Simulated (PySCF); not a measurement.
Input for PySCF:
```python
from pyscf import gto, scf, dft, solvent

mol = gto.Mole()
mol.atom = '''
    Te   -0.02326747   -0.08354989    0.66181763
    Cl   -0.99873751   -1.35438288   -1.06524320
    Si    1.03228944    1.55203614   -0.91240981
    H     2.01284786    0.91040919   -1.78191324
    H     1.69075163    2.49758987   -0.02145143
    H     0.03279420    2.23259792   -1.72828070
'''
mol.basis = 'def2-svp'
mol.ecp = {'Te': 'def2-svp'}
mol.verbose = 4
mol.build()

mf = dft.RKS(mol)
mf.xc = 'pbe0'
mf = mf.ddCOSMO()
mf.with_solvent.eps = 78.3553
mf.kernel()
```

### Question
What does this run give for the total energy, HOMO energy, HOMO-LUMO gap, nuclear repulsion energy, Mulliken (on the basis functions themselves) charges in atom order, number of basis functions?

### Answer

| Item | Result |
|---|---|
| total energy | -1019.0315 Eh |
| HOMO energy | -6.40 eV |
| HOMO-LUMO gap | 4.08 eV |
| nuclear repulsion energy | 232.2845 Eh |
| Mulliken (on the basis functions themselves) charges in atom order | Te1 0.12, Cl2 -0.29, Si3 0.29, H4 -0.04, H5 -0.04, H6 -0.04 |
| number of basis functions | 77 |
